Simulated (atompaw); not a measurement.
**Cutoff test, americium, PAW (atompaw)**

americium, PAW, made with atompaw 4.2.0.5 (PBEsol, scalar-relativistic). Core [Xe] 4f14 5d10, reference 5f7 6s2 6p6 6d0 7s2 7p0. Waves: 6s (bound): rc 2.30 bohr; 7s (bound): rc 2.05 bohr; 6p (bound): rc 2.70 bohr; 7p (bound, empty): rc 2.70 bohr; 6d (bound, empty): rc 2.70 bohr; 6d channel at 1.3 Ry: rc 2.70 bohr; 5f (bound): rc 1.20 bohr; 5f channel at 0.5 Ry: rc 1.20 bohr. Local part: bessel scheme, radius 2.65 bohr. Core correction: smooth core density matched at 2.10 bohr. Augmentation charge: sinc compensation charge, radius 2.00 bohr; PAW radius 2.70 bohr; waves and projectors: custom polynom vanderbiltortho.

The pseudo-atom Hamiltonian at the reference potential is diagonalised in spherical Bessel functions j_l(qr) that vanish at 20 bohr, with q² up to the cutoff. All-electron valence levels (Ry): 6s -3.7407, 7s -0.2873, 6p -1.6829, 7p -0.0667, 6d -0.0882, 5f -0.1878.

**Question.** How do the lowest levels (Ry) of each channel move with the cutoff, and are there ghosts?

**Answer.**

```tsv
cutoff (Ry)	s #1	s #2	p #1	p #2	d #1	d #2	f #1	f #2	Σ f·Δε (mRy)
8	-3.7338	-0.2844	-1.6736	-0.0659	-0.0843	0.0580	0.0975	0.2092	2072.8
18	-3.7405	-0.2872	-1.6828	-0.0666	-0.0881	0.0576	0.0974	0.2086	1998.0
30	-3.7407	-0.2873	-1.6829	-0.0666	-0.0882	0.0575	0.0974	0.2074	1996.4
50	-3.7407	-0.2873	-1.6829	-0.0666	-0.0882	0.0575	0.0001	0.0984	1315.4
70	-3.7407	-0.2873	-1.6829	-0.0666	-0.0882	0.0575	-0.1739	0.0978	97.7
110	-3.7407	-0.2873	-1.6829	-0.0666	-0.0882	0.0575	-0.1852	0.0978	18.3
160	-3.7407	-0.2873	-1.6829	-0.0666	-0.0882	0.0575	-0.1875	0.0978	1.8
260	-3.7407	-0.2873	-1.6829	-0.0666	-0.0882	0.0575	-0.1878	0.0978	0.2
400	-3.7407	-0.2873	-1.6829	-0.0666	-0.0882	0.0575	-0.1878	0.0978	0.0
```

Result: no extra level below or beside the all-electron valence levels (s, p, d, f tested); 10 mRy is reached at 140 Ry and 1 mRy at 200 Ry.

Time and hardware: the atompaw run behind this took 10 s (wall time) on one thread (processor not recorded).
